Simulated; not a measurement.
The numbers below are computed, except where a source is named.
Ra III, configuration [Rn] (the NIST ground configuration).

Code: a radial shooting solver on a logarithmic mesh with Libxc functionals. Model: scalar-relativistic Kohn-Sham, r2SCAN, spin-polarised, spherical densities, finite nucleus; meta-GGA in the generalised Kohn-Sham scheme; Fermi nuclear charge, rms radius 5.7211 fm.

Energy parts (eV):
total: -679342.72
kinetic: 784593.81
electron-nucleus: -1706803.15
Hartree: 254743.00
exchange-correlation: -11876.38

Orbitals (lengths in bohr, moments of r in powers of bohr; r(90%) holds 90 % of the orbital's charge):
| orbital | occ. | eigenvalue (eV) | <r> | r(90%) | <1/r> | <r^2> |
|---|---|---|---|---|---|---|
| 1s | 2 | -104254.3 | 0.01457 | 0.0269 | 113.5 | 0.0002964 |
| 2s | 2 | -19204.73 | 0.06119 | 0.0954 | 26.74 | 0.004452 |
| 2p | 6 | -16187.91 | 0.05640 | 0.0922 | 22.83 | 0.003897 |
| 3s | 2 | -4787.002 | 0.1577 | 0.232 | 9.898 | 0.02849 |
| 3p | 6 | -3936.153 | 0.1610 | 0.241 | 8.782 | 0.03010 |
| 3d | 10 | -3143.655 | 0.1463 | 0.226 | 8.179 | 0.02503 |
| 4s | 2 | -1191.964 | 0.3438 | 0.492 | 4.292 | 0.1333 |
| 4p | 6 | -912.4761 | 0.3683 | 0.532 | 3.819 | 0.1540 |
| 4d | 10 | -611.9186 | 0.3841 | 0.569 | 3.444 | 0.1698 |
| 4f | 14 | -287.6451 | 0.3878 | 0.605 | 3.085 | 0.1773 |
| 5s | 2 | -258.6419 | 0.7337 | 1.04 | 1.883 | 0.6015 |
| 5p | 6 | -175.3128 | 0.8262 | 1.18 | 1.630 | 0.7665 |
| 5d | 10 | -82.9426 | 0.9956 | 1.46 | 1.323 | 1.130 |
| 6s | 2 | -48.0286 | 1.681 | 2.40 | 0.7760 | 3.160 |
| 6p | 6 | -29.1070 | 2.056 | 2.96 | 0.6219 | 4.741 |

The highest occupied level is 6p at -29.107 eV. Summed over all electrons, <r^2> = 57.76 bohr^2, which gives a Langevin (diamagnetic) susceptibility term of -45.7 x 10^-6 cm^3/mol. For comparison, the ionisation energy in NIST's Atomic Spectra Database is 31 eV (theoretical). In exact Kohn-Sham theory the highest level is minus the ionisation energy, but local and semilocal functionals leave it too shallow, through self-interaction and a potential that decays too fast; potentials with the right tail come closer. The density falls to 0.001 e/bohr^3 at r = 3.90 bohr. The electron density at the nucleus is 4.846e+06 e/bohr^3 (large components only).

Beside tabulated values, note that scalar-relativistic runs lack spin-orbit coupling.

Time and hardware: the run behind this needed 0.26 s (wall time) on one thread (processor not recorded).
